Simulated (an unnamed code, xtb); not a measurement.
# CH2BrClFGa: where a starting geometry ends

The starting geometry of this gas-phase singlet has its atoms placed at random.

```xyz
7

C    -1.6500   -0.3935   -1.2400
Br    1.7969   -0.4516   -0.2782
Cl    0.3581   -0.0203    1.2463
F    -1.4849   -0.1003    1.2756
Ga   -0.3743    1.3646   -0.7260
H     1.5695   -1.5238    0.4518
H    -1.5256    0.3817   -0.5846
```

One run relaxed it with r2SCAN-D4/def2-SVP. What is a likely outcome?

It ends as a structure with Br2 bridging H6 and Ga5, given below by its coordinates. Distances that change by over a tenth: C1–Ga5 (2.23 → 1.94 Å), Cl3–F4 (1.85 → 4.51 Å), Cl3–Ga5 (2.52 → 2.20 Å). Contacts that open: Br2–Cl3 (2.14 → 3.58 Å), Ga5–H7 (1.52 → 2.57 Å). Contacts that close: C1–F4 (2.54 → 1.34 Å).

The energy falls by 12.61 eV over 29 steps:

| step | E − E(last) (eV) |
| --- | --- |
| 1 | 12.611 |
| 4 | 7.530 |
| 7 | 5.758 |
| 10 | 3.959 |
| 13 | 1.012 |
| 17 | 0.308 |
| 20 | 0.065 |
| 23 | 0.005 |
| 26 | 0.000 |
| 29 | 0.000 |

Final geometry (Å):

```xyz
7

C    -1.6737   -0.2444   -0.1431
Br    1.6621   -0.9934   -1.1198
Cl    1.2444    0.8123    1.9473
F    -2.8887    0.1534    0.2541
Ga   -0.1358    0.8816    0.2363
H     2.2147   -0.8523    0.1967
H    -1.7334   -0.5004   -1.2266
```

From the same start GFN2-xTB ends elsewhere, at `F[CH2][Ga]([Cl])[Br]`.

From so rough a start the end depends on the optimiser's path, so another program may land elsewhere. The end wasn't checked by frequencies. Run with the unnamed code, 54 s on 2 threads of Intel(R) Xeon(R) 6975P-C (Granite Rapids), on a shared host.
